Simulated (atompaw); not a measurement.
## PBE PAW (atompaw) dataset for As (Z = 33), scalar-relativistic all-electron reference.

atompaw 4.2.0.5 was run on this input:

```
As 33
GGA-PBE scalarrelativistic loggrid 1500 logderivrange -3 5 201
4 4 3 0 0 0
4 1 3
0 0 0
c
c
c
v
c
c
v
c
1
2.40 1.80 2.35 1.25
y
0.25
n
y
2.7
n
bloechl sinc
bessel
PWSCFOUT
UPFDX 0.0125d0 UPFXMIN -7.d0 UPFZMESH 33.d0
END
```

Command:

```bash
atompaw < As.input > As.log
```

The program printed (summary file):

```
Completed calculations for As (AE)

 Exchange-correlation type: GGA, Perdew-Burke-Ernzerhof

 Radial integration grid is logarithmic
 r0 =   2.5579037E-04 h =   8.4410822E-03   n =      1500 rmax =   8.0000000E+01

 Scalar relativistic calculation

 AEatom converged in  44 iterations
   nz     =  33.00
   delta  =       9.973323633594E-17

 All Electron Orbital energies:
  n  l      occupancy      energy
  1  0      2.0000000E+00 -8.6136952E+02
  2  0      2.0000000E+00 -1.0927484E+02
  3  0      2.0000000E+00 -1.3987206E+01
  4  0      2.0000000E+00 -1.0653065E+00
  2  1      6.0000000E+00 -9.5816696E+01
  3  1      6.0000000E+00 -9.8251152E+00
  4  1      3.0000000E+00 -3.8182663E-01
  3  2      1.0000000E+01 -2.9873931E+00

 Total energy
   Total                    :    -4521.61307781470441

 ---
 Completed calculations for As (SC)

 Exchange-correlation type: GGA, Perdew-Burke-Ernzerhof

 Radial integration grid is logarithmic
 r0 =   2.5579037E-04 h =   8.4410822E-03   n =      1500 rmax =   8.0000000E+01

 Scalar relativistic calculation

 SCatom converged in   2 iterations
   nz     =  33.00
   delta  =       7.049226355359E-17

 Valence Electron Orbital energies:
  n  l      occupancy      energy
   4  0      2.0000000E+00 -1.0653065E+00
   4  1      3.0000000E+00 -3.8182663E-01

 Total energy
   Total                    :    -4521.61307781481446
   Valence                  :     -175.64530392126750

 PAW parameters:
       lmax =            1
         rc =    2.4081878261507557
        irc =         1085
   rc_shape =    1.8073151882896414
    rc_vloc =    2.3678693742213652
    rc_core =    1.2571081397432471
   Vloc: truncated form - Vps(r)=A.sin(qr)/r for r<rc
   Projector type: Bloechl + Gram-Schmidt ortho.
   Sinc^2 compensation charge shape zeroed at   1.8073E+00

 Number of basis functions     4
 No.   n  nodes  l      Energy         Cp coeff         Occ
  1    4    3    0   -0.1065307E+01 -0.2573082E+00  0.2000000E+01
  2  999    4    0    0.2500000E+00 -0.1407190E+01  0.0000000E+00
  3    4    2    1   -0.3818266E+00  0.1330909E+01  0.3000000E+01
  4  999    3    1    0.2700000E+01 -0.2871696E+00  0.0000000E+00

 Eigenvalues of overlap operator (in the basis of projectors):
    1        9.43998708E-03
    2        2.14837429E-01
    3        6.96669044E-01
    4        2.77087278E+00

 Orbital leakage outside PAW augmentation regions
   orb  is_core?  %out_of_sphere
   1 0    T           0.00
   2 0    T           0.00
   3 0    T           0.00
   4 0    F          22.81
   2 1    T           0.00
   3 1    T           0.00
   4 1    F          48.20
   3 2    T           0.13

 Summary of PAW energies
   Total valence energy     :   -175.64531144795984
   Smooth energy            :      6.34949137239097
   One center               :   -181.99480282035080
   Smooth kinetic           :      4.65267699288855
   Vloc energy              :      5.84276173490451
   Smooth exch-corr         :    -12.96201641489343
   One-center xc            :   -154.24951835013067
```

The run took about 5.3 s on one core of a shared server CPU.
